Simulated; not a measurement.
C₃H₇NSe (`C/N=C\[Se]C`), relaxed with RKS PBE-D4/def2-SVP from a rough embedded geometry. The force threshold is 0.03 eV/Å; the program also tests the step.

Charge 0, multiplicity 1.

Start:

```xyz
12

C     0.165    1.274   -1.397
N    -0.796    1.362   -0.329
C    -0.596    0.845    0.836
Se    0.935   -0.134    1.356
C     0.246   -1.826    0.831
H    -0.218    1.885   -2.259
H     1.094    1.829   -1.043
H     0.374    0.277   -1.652
H    -1.447    0.918    1.539
H     0.971   -2.611    0.982
H    -0.673   -2.009    1.401
H    -0.055   -1.809   -0.266
```

**Question.** How much energy does the relaxation release, and in how many steps? (An estimate is asked.)

**Answer.** Computed: 63.57 kJ/mol, in 17 steps, 1 of them rejected.

**Question.** Which bonds change most? (Best estimate.)

**Answer.** Computed: C1–H8 from 1.049 to 1.119 Å; Se4–C5 from 1.901 to 1.962 Å; C3–Se4 from 1.890 to 1.950 Å; C5–H12 from 1.138 to 1.106 Å.

**Question.** Give the relaxed structure. (An estimate is asked.)

**Answer.** The calculation gave: 
```xyz
12

C     0.219    1.938   -1.421
N    -0.755    1.513   -0.447
C    -0.582    0.449    0.221
Se    0.932   -0.776    0.128
C     0.116   -2.174    1.238
H    -0.279    2.481   -2.249
H     0.935    2.651   -0.955
H     0.814    1.094   -1.854
H    -1.335    0.128    0.972
H     0.938   -2.753    1.698
H    -0.486   -1.706    2.041
H    -0.516   -2.844    0.627
```
